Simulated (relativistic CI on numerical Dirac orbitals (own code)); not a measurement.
# Energy levels of Fm21+

Computed by Dirac-Coulomb-Breit CI, orbitals from a KLI potential per configuration, model QED (radiative potential, 1s self-energy scaled to tabulated hydrogen-like ionisation energies), unscaled Slater integrals (own radial code, finite nucleus).

Configurations in the expansion (outside the closed core [Kr] 4d10 4f14 5s2): 5p⁶5d¹⁰6s, 5p⁶5d¹⁰5f, 5p⁶5d¹⁰6p, 5p⁶5d¹⁰6d, 5p⁶5d⁹6s5f, 5p⁶5d¹⁰6f, 5p⁶5d⁹6s², 5p⁶5d¹⁰6g, 5p⁶5d¹⁰5g, 5p⁶5d⁹6s5g, 5p⁶5d¹⁰7s, 5p⁵5d¹⁰6s5f, 5p⁶5d⁹6s6p, 5p⁶5d¹⁰7p, 5p⁶5d¹⁰7d, 5p⁶5d⁹6s6d, 5p⁶5d¹⁰8s, 5p⁵5d¹⁰6s5g, 5p⁶5d¹⁰8p. Double excitations out of closed p, d and f shells are left out; levels of such configurations are missing from the list, as are those of other unlisted configurations, and high levels can miss mixing partners.

The lowest level is 5p⁶5d¹⁰6s ²S1/2, with 100 % of that term; Hund's rules for 5p⁶5d¹⁰6s give ²S with J = 1/2, in agreement.

```csv
No.,Configuration,Term,J,E (eV),%,Landé g,Lifetime (s)
1,5p⁶5d¹⁰6s,²S,1/2,0.000,100,2.001,
2,5p⁶5d¹⁰5f,²F°,5/2,14.349,100,0.855,1.15e+04
3,5p⁶5d¹⁰5f,²F°,7/2,17.644,100,1.141,4.62e-03
4,5p⁶5d¹⁰6p,²P°,1/2,33.494,99,0.664,9.35e-11
5,5p⁶5d¹⁰6p,²P°,3/2,68.398,99,1.333,1.18e-11
6,5p⁶5d¹⁰6d,²D,3/2,120.559,100,0.798,2.48e-12
7,5p⁶5d¹⁰6d,²D,5/2,126.506,99,1.199,4.00e-12
8,5p⁶5d⁹6s²,²D,5/2,135.007,99,1.198,3.53e-10
9,5p⁶5d⁹6s5f,⁴P°,1/2,140.128,92,2.493,8.38e-09
10,5p⁶5d⁹6s5f,⁴P°,3/2,141.764,76,1.597,1.18e-09
11,5p⁶5d⁹6s5f,²P°,1/2,143.390,76,0.559,2.17e-09
12,5p⁶5d⁹6s5f,⁴D°,5/2,144.494,45,1.397,1.46e-06
13,5p⁶5d⁹6s5f,⁴H°,11/2,144.687,60,1.122,3.61e-06
14,5p⁶5d⁹6s5f,²H°,9/2,145.119,49,0.952,1.62e-07
15,5p⁶5d⁹6s5f,²D°,3/2,145.827,28,0.921,1.87e-09
16,5p⁶5d⁹6s5f,⁴H°,13/2,146.178,100,1.229,3.11e-02
17,5p⁶5d⁹6s5f,⁴F°,7/2,146.352,51,1.214,2.16e-06
18,5p⁶5d⁹6s5f,⁴F°,5/2,147.157,40,1.095,1.80e-07
19,5p⁶5d⁹6s5f,⁴G°,9/2,147.363,39,1.159,3.75e-07
20,5p⁶5d⁹6s5f,²G°,7/2,147.886,44,0.934,1.19e-07
21,5p⁶5d⁹6s5f,²D°,3/2,148.323,50,0.904,8.14e-09
22,5p⁶5d⁹6s5f,²H°,11/2,148.451,86,1.095,1.39e-07
23,5p⁶5d⁹6s5f,²D°,5/2,148.559,47,1.054,1.45e-07
24,5p⁶5d⁹6s5f,⁴F°,9/2,149.813,54,1.216,4.31e-07
25,5p⁶5d⁹6s5f,⁴G°,11/2,150.705,81,1.236,6.29e-07
26,5p⁶5d⁹6s5f,²F°,7/2,151.168,53,1.093,1.08e-07
27,5p⁶5d⁹6s²,²D,3/2,151.620,100,0.797,4.92e-09
28,5p⁶5d⁹6s5f,²F°,7/2,152.100,51,1.194,3.84e-07
29,5p⁶5d⁹6s5f,²G°,9/2,152.471,64,1.077,1.37e-07
30,5p⁶5d⁹6s5f,²F°,5/2,152.711,41,0.988,1.15e-07
31,5p⁶5d⁹6s5f,⁴D°,1/2,154.410,74,0.289,6.87e-12
32,5p⁶5d⁹6s5f,⁴D°,3/2,155.120,43,1.130,7.12e-12
33,5p⁶5d¹⁰5g,²G,7/2,157.328,100,0.888,1.16e-12
34,5p⁶5d¹⁰5g,²G,9/2,157.332,100,1.110,1.21e-12
35,5p⁶5d⁹6s5f,⁴H°,7/2,160.508,76,0.723,3.60e-07
36,5p⁶5d⁹6s5f,²H°,9/2,161.617,42,0.973,9.94e-08
37,5p⁶5d⁹6s5f,²D°,5/2,162.004,48,1.281,2.97e-08
38,5p⁶5d⁹6s5f,²D°,3/2,162.064,46,0.706,3.37e-08
39,5p⁶5d⁹6s5f,⁴F°,5/2,163.543,21,1.188,1.38e-08
40,5p⁶5d⁹6s6p,⁴P°,5/2,164.053,20,1.293,7.67e-09
41,5p⁶5d⁹6s5f,²D°,3/2,164.567,33,1.005,2.91e-10
42,5p⁶5d⁹6s5f,⁴G°,5/2,165.120,61,0.703,1.45e-08
43,5p⁶5d⁹6s5f,²H°,11/2,165.415,58,1.128,9.36e-08
44,5p⁶5d⁹6s5f,⁴G°,7/2,165.606,43,1.038,3.51e-09
45,5p⁶5d⁹6s5f,²H°,9/2,165.929,62,0.974,1.19e-06
46,5p⁶5d⁹6s6p,⁴F°,7/2,166.830,29,1.223,2.48e-10
47,5p⁶5d⁹6s6p,²F°,5/2,167.143,39,1.107,2.23e-10
48,5p⁶5d⁹6s5f,²F°,7/2,167.464,37,1.227,6.89e-10
49,5p⁶5d⁹6s5f,²G°,9/2,167.754,51,1.151,7.80e-08
50,5p⁶5d⁹6s6p,²P°,3/2,167.763,33,1.157,1.38e-10
51,5p⁶5d⁹6s5f,²F°,5/2,168.414,52,1.002,3.42e-09
52,5p⁶5d⁹6s5f,²G°,7/2,168.658,64,0.966,2.49e-08
53,5p⁶5d¹⁰7s,²S,1/2,173.617,100,2.001,2.22e-12
54,5p⁶5d⁹6s6p,⁴F°,3/2,180.649,62,0.655,1.12e-09
55,5p⁶5d⁹6s6p,²P°,3/2,183.518,26,1.105,1.62e-11
56,5p⁶5d⁹6s6p,⁴D°,1/2,183.557,47,0.477,6.05e-12
57,5p⁶5d⁹6s6p,²F°,5/2,183.940,38,1.014,1.18e-10
58,5p⁶5d¹⁰6f,²F°,5/2,188.178,99,0.858,4.51e-12
59,5p⁶5d¹⁰7p,²P°,1/2,189.160,75,0.647,4.31e-13
60,5p⁶5d¹⁰6f,²F°,7/2,189.593,100,1.142,5.10e-12
61,5p⁶5d⁹6s5f,²P°,3/2,193.693,77,1.324,1.35e-13
62,5p⁶5d⁹6s5f,²P°,1/2,196.820,66,0.660,1.81e-13
63,5p⁶5d⁹6s6p,⁴F°,9/2,199.019,100,1.332,1.58e-06
64,5p⁶5d⁹6s6p,²D°,5/2,200.907,42,1.327,2.33e-10
65,5p⁶5d⁹6s6p,²P°,3/2,200.979,34,1.268,1.61e-12
66,5p⁶5d⁹6s6p,⁴D°,7/2,201.219,62,1.327,2.06e-09
67,5p⁶5d⁹6s6p,²P°,1/2,201.418,81,0.882,5.93e-13
68,5p⁶5d⁹6s6p,²P°,3/2,206.406,68,1.229,1.94e-12
69,5p⁶5d⁹6s6p,²F°,7/2,206.579,78,1.177,4.88e-12
70,5p⁶5d⁹6s6p,²D°,5/2,208.018,71,1.160,4.67e-12
```

Energies count from the lowest computed level; ° marks odd parity; lifetimes are radiative, by E1, M1, E2, M2, E3 decay to levels of this space only.

The mean weight of the leading LS term, summed over parents, in these 70 levels is 64 %, and that of the leading jj configuration (from the same eigenvectors) 87 %, so jj coupling describes them better and the LS labels are nominal.

At this charge transitions that keep the count of f electrons are usually good to a few per cent. Levels that differ in their count of f electrons can be misplaced by several ten thousand cm⁻¹, since the correlation energy of f electrons is missing or only estimated; rates across such gaps can be off by orders of magnitude.

LS names give the leading component of a level, which can be under half, so a name can repeat, a term be missing and a line seem to break the LS rules.

Run time: the calculation behind this took 1.8 s on one thread of Arm Neoverse V2. The host was shared with other jobs, which can slow a run.
